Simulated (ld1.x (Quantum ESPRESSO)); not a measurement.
# Pa (Z = 91): RRKJ pseudisation with LDA (PZ), fully relativistic reference atom.

The input file (ld1.x (Quantum ESPRESSO) 7.5):

```
&input
   title='Pa', zed=91., rel=2, dft='PZ', iswitch=3,
   config='[Rn] 5f2 6d1 7s2 7p0', rel_dist='average',
   nld=7, rlderiv=4.00, eminld=-5.0, emaxld=5.0, deld=0.02
 /
 &inputp
   pseudotype=2, tm=.false., lloc=2,
   nlcc=.false.,
   file_pseudopw='Pa.UPF', file_wfcaegen='ae.wfc', file_wfcncgen='nc.wfc', file_beta='beta', file_chi='chi'
 /
4
6S  1  0   2.00   0.00  2.75  2.75  0.0
6P  2  1   6.00   0.00  3.25  3.25  0.0
5F  4  3   2.00   0.00  1.10  1.10  0.0
6D  3  2   1.00   0.00  3.70  3.70  0.0
 &test
   configts(1)='5f2 6s2 6p6 6d1 7s2 7p0'
 /
```

Command:

```bash
ld1.x < Pa.in > Pa.out
```

The program printed (shortened: banner, matrices, multipoles, cross overlaps and the repeated all-electron block are left out):

```
Program LD1 v.7.5
 classical turning point too close to mesh           7           0          -1
 classical turning point too close to mesh           7           1           1
 classical turning point too close to mesh           7           1          -2
 state nlj           5           3   2.5000000000000000       not converged
 state nlj           5           3   3.5000000000000000       not converged
     --------------------------- All-electron run ----------------------------

     Pa
     dirac relativistic calculation

     atomic number is 91.00
     dft =PZ   lsd =0 sic =0 latt =0  beta=0.20 tr2=1.0E-14
     Exchange-correlation= PZ
                           (   1   1   0   0   0   0   0)
     mesh =1291 r(mesh) = 100.90107 a.u. xmin = -7.00 dx = 0.01250
     1 Ry =  13.60569312 eV, c = 137.03599908

     n l j   nl                  e(Ry)          e(Ha)          e(eV)
     Spin orbit split results
     1 0 0.5 1S 1( 2.00)     -8284.0445     -4142.0222   -112710.1669
     2 0 0.5 2S 1( 2.00)     -1540.7379      -770.3689    -20962.8064
     2 1 0.5 2P 1( 2.00)     -1485.2162      -742.6081    -20207.3957
     2 1 1.5 2P 1( 4.00)     -1218.8691      -609.4345    -16583.5588
     3 0 0.5 3S 1( 2.00)      -387.3602      -193.6801     -5270.3046
     3 1 0.5 3P 1( 2.00)      -362.1469      -181.0734     -4927.2596
     3 1 1.5 3P 1( 4.00)      -300.9655      -150.4828     -4094.8448
     4 0 0.5 4S 1( 2.00)       -97.8659       -48.9330     -1331.5337
     4 1 0.5 4P 1( 2.00)       -86.5617       -43.2808     -1177.7317
     4 1 1.5 4P 1( 4.00)       -70.6827       -35.3414      -961.6876
     3 2 1.5 3D 1( 4.00)      -260.8611      -130.4306     -3549.1962
     3 2 2.5 3D 1( 6.00)      -248.3738      -124.1869     -3379.2982
     5 0 0.5 5S 1( 2.00)       -21.5616       -10.7808      -293.3600
     5 1 0.5 5P 1( 2.00)       -17.2100        -8.6050      -234.1539
     5 1 1.5 5P 1( 4.00)       -13.4902        -6.7451      -183.5441
     4 2 1.5 4D 1( 4.00)       -52.6246       -26.3123      -715.9947
     4 2 2.5 4D 1( 6.00)       -49.6967       -24.8484      -676.1582
     6 0 0.5 6S 1( 2.00)        -3.3554        -1.6777       -45.6528
     5 2 1.5 5D 1( 4.00)        -7.1377        -3.5688       -97.1134
     5 2 2.5 5D 1( 6.00)        -6.5903        -3.2952       -89.6659
     4 3 2.5 4F 1( 6.00)       -25.9620       -12.9810      -353.2308
     4 3 3.5 4F 1( 8.00)       -25.2071       -12.6036      -342.9604
     6 1 0.5 6P 1( 2.00)        -2.1098        -1.0549       -28.7051
     6 1 1.5 6P 1( 4.00)        -1.5037        -0.7518       -20.4585
     5 3 2.5 5F 1( 0.86)        -0.2052        -0.1026        -2.7922
     5 3 3.5 5F 1( 1.14)        -0.1538        -0.0769        -2.0932
     6 2 1.5 6D 1( 0.40)        -0.2060        -0.1030        -2.8028
     6 2 2.5 6D 1( 0.60)        -0.1717        -0.0858        -2.3358
     7 0 0.5 7S 1( 2.00)        -0.3182        -0.1591        -4.3289
     7 1 0.5 7P 1( 0.00)        -0.1245        -0.0622        -1.6934
     7 1 1.5 7P 1( 0.00)        -0.0814        -0.0407        -1.1079
     Averaged results
     1 0     1S 1( 2.00)     -8284.0445     -4142.0222   -112710.1669
     2 0     2S 1( 2.00)     -1540.7379      -770.3689    -20962.8064
     2 1     2P 1( 6.00)     -1307.6515      -653.8257    -17791.5044
     3 0     3S 1( 2.00)      -387.3602      -193.6801     -5270.3046
     3 1     3P 1( 6.00)      -321.3593      -160.6797     -4372.3164
     4 0     4S 1( 2.00)       -97.8659       -48.9330     -1331.5337
     4 1     4P 1( 6.00)       -75.9757       -37.9879     -1033.7023
     3 2     3D 1(10.00)      -253.3687      -126.6844     -3447.2574
     5 0     5S 1( 2.00)       -21.5616       -10.7808      -293.3600
     5 1     5P 1( 6.00)       -14.7302        -7.3651      -200.4140
     4 2     4D 1(10.00)       -50.8679       -25.4339      -692.0928
     6 0     6S 1( 2.00)        -3.3554        -1.6777       -45.6528
     5 2     5D 1(10.00)        -6.8093        -3.4046       -92.6449
     4 3     4F 1(14.00)       -25.5306       -12.7653      -347.3620
     6 1     6P 1( 6.00)        -1.7057        -0.8529       -23.2074
     5 3     5F 1( 2.00)        -0.1759        -0.0879        -2.3928
     6 2     6D 1( 1.00)        -0.1854        -0.0927        -2.5226
     7 0     7S 1( 2.00)        -0.3182        -0.1591        -4.3289
     7 1     7P 1( 0.00)        -0.0958        -0.0479        -1.3031

     final scf error:  3.7E-15 reached in  36 iterations

     Etot =  -54576.466179 Ry,  -27288.233090 Ha, -742550.650574 eV

     Ekin =   66563.337238 Ry,   33281.668619 Ha,  905640.339704 eV
     Encl = -140637.091082 Ry,  -70318.545541 Ha,-1913465.102974 eV
     Eh   =   20407.760296 Ry,   10203.880148 Ha,  277661.723919 eV
     Exc  =    -910.472632 Ry,    -455.236316 Ha,  -12387.611222 eV

     normalization and overlap integrals

     s(1S/1S) =  1.000000  <r> =   0.0139  <r2> =    0.0003  r(max) =   0.0082
     s(2S/2S) =  1.000000  <r> =   0.0575  <r2> =    0.0040  r(max) =   0.0492
     s(2P/2P) =  1.000000  <r> =   0.0466  <r2> =    0.0028  r(max) =   0.0360
     s(2P/2P) =  1.000000  <r> =   0.0567  <r2> =    0.0039  r(max) =   0.0440
     s(3S/3S) =  1.000000  <r> =   0.1496  <r2> =    0.0258  r(max) =   0.1390
     s(3P/3P) =  1.000000  <r> =   0.1407  <r2> =    0.0232  r(max) =   0.1289
     s(3P/3P) =  1.000000  <r> =   0.1589  <r2> =    0.0293  r(max) =   0.1461
     s(4S/4S) =  1.000000  <r> =   0.3258  <r2> =    0.1200  r(max) =   0.3093
     s(4P/4P) =  1.000000  <r> =   0.3243  <r2> =    0.1199  r(max) =   0.3055
     s(4P/4P) =  1.000000  <r> =   0.3608  <r2> =    0.1479  r(max) =   0.3419
     s(3D/3D) =  1.000000  <r> =   0.1370  <r2> =    0.0220  r(max) =   0.1138
     s(3D/3D) =  1.000000  <r> =   0.1424  <r2> =    0.0237  r(max) =   0.1181
     s(5S/5S) =  1.000000  <r> =   0.6822  <r2> =    0.5205  r(max) =   0.6467
     s(5P/5P) =  1.000000  <r> =   0.7111  <r2> =    0.5681  r(max) =   0.6631
     s(5P/5P) =  1.000000  <r> =   0.7910  <r2> =    0.7026  r(max) =   0.7420
     s(4D/4D) =  1.000000  <r> =   0.3581  <r2> =    0.1478  r(max) =   0.3293
     s(4D/4D) =  1.000000  <r> =   0.3691  <r2> =    0.1568  r(max) =   0.3376
     s(6S/6S) =  1.000000  <r> =   1.5103  <r2> =    2.5489  r(max) =   1.3863
     s(5D/5D) =  1.000000  <r> =   0.8915  <r2> =    0.9034  r(max) =   0.7998
     s(5D/5D) =  1.000000  <r> =   0.9203  <r2> =    0.9626  r(max) =   0.8304
     s(4F/4F) =  1.000000  <r> =   0.3597  <r2> =    0.1519  r(max) =   0.2870
     s(4F/4F) =  1.000000  <r> =   0.3652  <r2> =    0.1564  r(max) =   0.2942
     s(6P/6P) =  1.000000  <r> =   1.6949  <r2> =    3.2318  r(max) =   1.5131
     s(6P/6P) =  1.000000  <r> =   1.9380  <r2> =    4.2353  r(max) =   1.7145
     s(5F/5F) =  1.000000  <r> =   1.5905  <r2> =    3.2547  r(max) =   1.1070
     s(5F/5F) =  1.000000  <r> =   1.6584  <r2> =    3.5911  r(max) =   1.1209
     s(6D/6D) =  1.000000  <r> =   3.2049  <r2> =   12.2510  r(max) =   2.4028
     s(6D/6D) =  1.000000  <r> =   3.4156  <r2> =   13.9661  r(max) =   2.5578
     s(7S/7S) =  1.000000  <r> =   4.1063  <r2> =   19.0423  r(max) =   3.5400
     s(7P/7P) =  1.000000  <r> =   5.3846  <r2> =   33.1280  r(max) =   4.4890
     s(7P/7P) =  1.000000  <r> =   6.2654  <r2> =   44.9137  r(max) =   5.2155

     ------------------------ End of All-electron run ------------------------

     --------------------- Generating NC pseudopotential ---------------------

      Generating local pot.: lloc=2, j= 1.50, matching radius rcloc =   3.7000

      Generating local pot.: lloc=2, j= 2.50, matching radius rcloc =   3.7000

     Fully relativistic calculation: |psi|^2

     Wfc 6S LC norm =  0.99972208 SC norm =  0.00027792 missing  0.00000000

     Wfc 6P LC norm =  0.99977980 SC norm =  0.00022019 missing  0.00000001

     Wfc 6P LC norm =  0.99983084 SC norm =  0.00016906 missing  0.00000010

     Wfc 5F LC norm =  0.99973986 SC norm =  0.00026014 missing  0.00000000

     Wfc 5F LC norm =  0.99975465 SC norm =  0.00024499 missing  0.00000036

      Wfc   6S  rcut= 2.757  Estimated cut-off energy=       18.22 Ry
      This function has    0 nodes for 0 < r <    2.757

      Wfc   6P  rcut= 3.284  Estimated cut-off energy=       17.54 Ry
      This function has    0 nodes for 0 < r <    3.284

      Wfc   6P  rcut= 3.284  Estimated cut-off energy=       17.27 Ry
      This function has    0 nodes for 0 < r <    3.284

      Wfc   5F  rcut= 1.093  Estimated cut-off energy=      243.42 Ry
      This function has    0 nodes for 0 < r <    1.093

      Wfc   5F  rcut= 1.093  Estimated cut-off energy=      243.21 Ry
      This function has    0 nodes for 0 < r <    1.093

     ------------------- End of pseudopotential generation -------------------

 classical turning point too close to mesh           7           0          -1
 classical turning point too close to mesh           7           1           1
 classical turning point too close to mesh           7           1          -2
 state nlj           5           3   2.5000000000000000       not converged
 state nlj           5           3   3.5000000000000000       not converged
     Computing logarithmic derivative in   3.98649
     Message from routine compute phi:
     negative determinant

      ld=  -0.124245 f2ae -0.139481 faenor  0.491349

       Warning: n=1, l=0 expected 0 nodes, found 1
       Setting wfc to zero for this iteration
       (This warning will only be printed once per wavefunction)

     Computing logarithmic derivative in   3.98649
     Computing the partial wave expansion
     R is outside the sphere for l=    0 j= 0.50
     R is outside the sphere for l=    1 j= 0.50
     R is outside the sphere for l=    1 j= 1.50
       no projector for channel:   2
       no projector for channel:   2
     R is outside the sphere for l=    3 j= 2.50
     R is outside the sphere for l=    3 j= 3.50

     ---------------------- Testing the pseudopotential ----------------------

     Pa
     dirac relativistic calculation

     atomic number is 91.00   valence charge is 13.00
     dft =PZ   lsd =0 sic =0 latt =0  beta=0.20 tr2=1.0E-14
     mesh =1291 r(mesh) = 100.90107 xmin = -7.00 dx = 0.01250

     n l  j  nl             e AE (Ry)       e PS (Ry)    De AE-PS (Ry)
     4 3 2.5 5F   1( 0.86)       -0.20522       -0.20522        0.00000
     4 3 3.5 5F   1( 1.14)       -0.15385       -0.15385        0.00000
     1 0 0.5 6S   1( 2.00)       -3.35542       -3.35542        0.00000
     2 1 0.5 6P   1( 2.00)       -2.10979       -2.10979       -0.00000
     2 1 1.5 6P   1( 4.00)       -1.50367       -1.50367       -0.00000
     3 2 1.5 6D   1( 0.40)       -0.20600       -0.18461       -0.02139  !
     3 2 2.5 6D   1( 0.60)       -0.17168       -0.18461        0.01293  !
     2 0 0.5 7S   1( 2.00)       -0.31817       -0.40922        0.09105  !
     3 1 0.5 7P   1( 0.00)       -0.12447       -0.12758        0.00311
     3 1 1.5 7P   1( 0.00)       -0.08143       -0.08688        0.00545  !

     eps = 2.2E-15  iter = 17

     Etot =  -54576.466179 Ry,  -27288.233090 Ha, -742550.650574 eV
     Etotps =   -90.031285 Ry,     -45.015643 Ha,   -1224.938037 eV

     Ekin =      34.304243 Ry,      17.152122 Ha,     466.733007 eV
     Encl =    -169.917130 Ry,     -84.958565 Ha,   -2311.840322 eV
     Ehrt =      74.992222 Ry,      37.496111 Ha,    1020.321154 eV
     Ecxc =     -10.596979 Ry,      -5.298489 Ha,    -144.179238 eV
     Epseu=     -18.813642 Ry,      -9.406821 Ha,    -255.972639 eV

     ---------------------- End of pseudopotential test ----------------------
```

Generation and configuration tests took about 8.8 s on one core of a shared server CPU.
